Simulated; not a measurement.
All-electron atom: Gd16+ in [Kr] 4d10 4f2 (the NIST ground configuration).

Calculated with a radial shooting solver on a logarithmic mesh with Libxc functionals: Dirac Kohn-Sham, PBE, spin-unpolarised, spherical densities, finite nucleus; open shells fill j = l - 1/2 first; Fermi nuclear charge, rms radius 5.1569 fm.

Energy parts (eV):
total: -304683.70
kinetic: 332380.72
electron-nucleus: -731219.07
Hartree: 100610.76
exchange-correlation: -6456.11

Orbitals (lengths in bohr, moments of r in powers of bohr; r(max) is where P^2 peaks):
orbital,occ.,eigenvalue (eV),r(max)
1s1/2,2,-50395.69,0.01392
2s1/2,2,-8611.117,0.07917
2p1/2,2,-8194.817,0.05981
2p3/2,4,-7499.010,0.06564
3s1/2,2,-2184.361,0.2244
3p1/2,2,-2003.957,0.2117
3p3/2,4,-1860.980,0.2239
3d3/2,4,-1549.290,0.1780
3d5/2,6,-1518.166,0.1815
4s1/2,2,-705.7469,0.5110
4p1/2,2,-634.4543,0.5140
4p3/2,4,-600.3977,0.5385
4d3/2,4,-481.8571,0.5403
4d5/2,6,-475.3159,0.5478
4f5/2,2,-331.7477,0.5093
4f7/2,0,-330.5154,0.5123

The highest occupied level is 4f5/2 at -331.75 eV. The electron density at the nucleus is 6.28e+05 e/bohr^3. For comparison, the ionisation energy in NIST's Atomic Spectra Database is 352 eV (theoretical). In exact Kohn-Sham theory the highest level is minus the ionisation energy, but local and semilocal functionals leave it too shallow, through self-interaction and a potential that decays too fast; potentials with the right tail come closer.

Beside tabulated values, note that spin-unpolarised runs miss the spin-polarisation part of the exchange energy of open shells.

Run time: the calculation behind this took 0.13 s of wall time on one thread (processor not recorded).
